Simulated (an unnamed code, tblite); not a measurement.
Removing and adding an electron: In(CNMe)H3 (C2H6InN). Total charge 0; singlet. Geometry: r2SCAN-D4/def2-SVP. The unnamed code, gas phase; energy differences of separate SCF runs; the oxidised species was run as a doublet alone; the reduced species was run as a doublet alone.

```xyz
10

In   -0.116   -1.833    1.893
C    -0.013   -0.165    0.171
N     0.041    0.646   -0.667
C     0.103    1.627   -1.680
H    -0.891    2.074   -1.824
H     0.433    1.166   -2.623
H     0.816    2.413   -1.392
H     1.563   -2.280    1.845
H    -1.275   -2.866    1.111
H    -0.662   -0.783    3.166
```

In the def2 sets In takes a core potential; there is no spin–orbit coupling. The xTB rows come from tblite. HOMO above LUMO, or a gap near zero within one spin, warns that the state may not be the lowest or that an electron is smeared out.

```tsv
level	−HOMO (eV)	vertical IE (eV)	−LUMO (eV)	vertical EA (eV)	HOMO–LUMO gap (eV)	remarks
GFN1-xTB	11.11	13.81	7.22	–	3.89	–
GFN2-xTB	10.67	13.46	7.73	–	2.94	–
PBE-D4/def2-TZVPD	6.00	–	1.82	-0.32	4.19	HOMO above zero (-1 doublet), gap within one spin near zero (-1 doublet)
r2SCAN-D4/def2-TZVP	6.28	9.14	1.57	–	4.71	–
r2SCAN-D4/def2-TZVPD	6.28	–	1.58	-0.48	4.70	HOMO above zero (-1 doublet)
PBE0-D4/def2-TZVP	7.15	9.26	0.74	–	6.41	–
PBE0-D4/def2-TZVPD	7.16	–	0.78	-0.45	6.38	HOMO above zero (-1 doublet)
```

Run but left out: PBE-D4/def2-TZVP (charge +1 doublet: an occupied level 0.18 eV above an empty one).   A HOMO above zero means that the electron is unbound at that level or that self-interaction error raises the level; the energy of removing that electron tells which. Raw xTB energy differences between charge states are shifted by several eV; the methods need an empirical correction for them. A negative affinity means that the extra electron isn't bound; its size then hangs on the basis.

Time and hardware: timed runs behind this (inputs of 10 atoms), wall time on Arm Neoverse V2. For example: r2SCAN-D4/def2-TZVP single point in the unnamed code (2 runs), 2.8 to 13 s each on 4 threads; PBE-D4/def2-TZVPD single point in the unnamed code (2 runs), 2 to 14 s each on 4 threads; r2SCAN-D4/def2-TZVPD single point in the unnamed code (2 runs), 4 to 36 s each on 4 threads. Each time covers all that its run computed. The hosts were shared, so the times are rough. The unnamed code was a development build.
